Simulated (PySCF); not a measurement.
## `C=C1[C@H](Cl)CO[C@@H]1F`, C₅H₆ClFO

Geometry:
```tsv
atom	x (Å)	y (Å)	z (Å)
C1	2.008	0.177	-0.114
C2	0.703	-0.015	-0.139
C3	-0.385	1.022	-0.211
Cl4	-0.160	2.331	0.973
C5	-1.648	0.196	0.072
O6	-1.326	-1.121	-0.353
C7	-0.005	-1.350	-0.055
F8	0.115	-1.844	1.240
H9	2.427	1.168	-0.143
H10	2.695	-0.648	-0.045
H11	-0.420	1.495	-1.196
H12	-1.873	0.204	1.146
H13	-2.523	0.519	-0.490
H14	0.392	-2.135	-0.706
```

Theory: PySCF 2.14.0, TDDFT CAM-B3LYP/def2-SVPD circular dichroism and optical rotation, one conformer, gas phase. Geometry: GFN2-xTB.

Problem. Draw the ECD and absorption spectra from the lowest 8 states, each a Gaussian of half-width 0.25 eV at 1/e height.

Solution. 
| E (eV) | λ (nm) | Δε (L mol⁻¹ cm⁻¹) | ε (L mol⁻¹ cm⁻¹) |
| --- | --- | --- | --- |
| 5.89 | 211 | -0.68 | 125 |
| 5.99 | 207 | -2.88 | 529 |
| 6.09 | 204 | -8.82 | 1620 |
| 6.19 | 200 | -19.53 | 3640 |
| 6.29 | 197 | -31.11 | 5970 |
| 6.39 | 194 | -34.94 | 7350 |
| 6.49 | 191 | -25.82 | 7150 |
| 6.59 | 188 | -8.61 | 6120 |
| 6.69 | 185 | +6.41 | 5350 |
| 6.79 | 183 | +13.39 | 5230 |
| 6.89 | 180 | +13.99 | 5670 |
| 6.99 | 177 | +12.55 | 6250 |
| 7.09 | 175 | +11.28 | 6130 |
| 7.19 | 173 | +10.44 | 5040 |
| 7.29 | 170 | +10.03 | 3730 |
| 7.39 | 168 | +9.68 | 2900 |
| 7.49 | 166 | +8.72 | 2410 |
| 7.59 | 163 | +7.61 | 1870 |
| 7.69 | 161 | +8.22 | 1350 |
| 7.79 | 159 | +11.83 | 1180 |
| 7.89 | 157 | +16.66 | 1340 |

Δε uses R in velocity form, ε uses f in length form. Only the states computed contribute, so the short-wavelength end is incomplete.

Timing: the PySCF run behind this (14 atoms in its input) took 2.3 min (wall time) on one thread of Arm Neoverse N1, with a peak memory of 1 GiB. The host was shared with other jobs.
